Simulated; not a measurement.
Stepwise reaction of `O=C=[N][Sn]([F])([F])[F]` with hydrogen, as a gas-phase model of exchange steps in deposition or etching. ΔE in kJ/mol.

Computed with an electronic-structure code on PBE0-D4/def2-TZVP structures; ΔE is electronic, products minus reactants. CBS: MP2 limit from def2 TZ/QZ plus the TZ coupled-cluster correction, frozen cores. This one scheme is used for every species. DFT in def2-TZVPP. B3LYP here is the variant with VWN-RPA as its local correlation; programs differ in this. Elements past krypton have def2 core potentials. For Sn outer-core shells are correlated without core-valence functions, which leaves a few kJ/mol of doubt a bond. Each species was taken in one conformer, which may not be the lowest.

```csv
step,reaction,PBE-D4,B3LYP-D4,ωB97M-V,CCSD(T)/CBS
2,`O=C=[N][SnH]([F])[F]` + H₂ → `O=C=[N][SnH2][F]` + H–F,35.1,35.8,33.4,33.5
3,`O=C=[N][SnH2][F]` + H₂ → `O=C=[N][SnH3]` + H–F,40.9,43.0,39.2,38.9
```

(1) Give the row of step 1, `O=C=[N][Sn]([F])([F])[F]` + H₂ → `O=C=[N][SnH]([F])[F]` + H–F. (Estimate.)

(2) By hand: ΔE of the 3 steps together at CCSD(T)/CBS.

## Answers

(1) The calculation gave: 
| step | reaction | PBE-D4 | B3LYP-D4 | ωB97M-V | CCSD(T)/CBS |
| --- | --- | --- | --- | --- | --- |
| 1 | `O=C=[N][Sn]([F])([F])[F]` + H₂ → `O=C=[N][SnH]([F])[F]` + H–F | 8.8 | 8.5 | 7.0 | 8.3 |

(2) (8.3) + (33.5) + (38.9) = 80.7 kJ/mol, or 26.9 kJ/mol a step.

In ΔE each step is higher than the one before. All are uphill at CCSD(T)/CBS. PBE-D4 differs from CCSD(T)/CBS by 0.5 to 2.0 kJ/mol a step. Isolated molecules leave out the surface, adducts and barriers. Largest T1 diagnostic: 0.016.

Wall-clock times of runs on species here (2 to 7 atoms): PBE-D4/def2-TZVPP single point (6 runs), 0.1 to 2.6 s each on 2 to 4 threads; PBE0-D4/def2-TZVP vibrational analysis (6 runs), 0.15 s to 2.2 min each on 2 to 4 threads, plus one NVIDIA H100 GPU for one of the runs. They ran on AMD EPYC 7R13 or Arm Neoverse V2 (where recorded). Some hosts and some GPUs were shared, so the times are rough. The program was a development build.
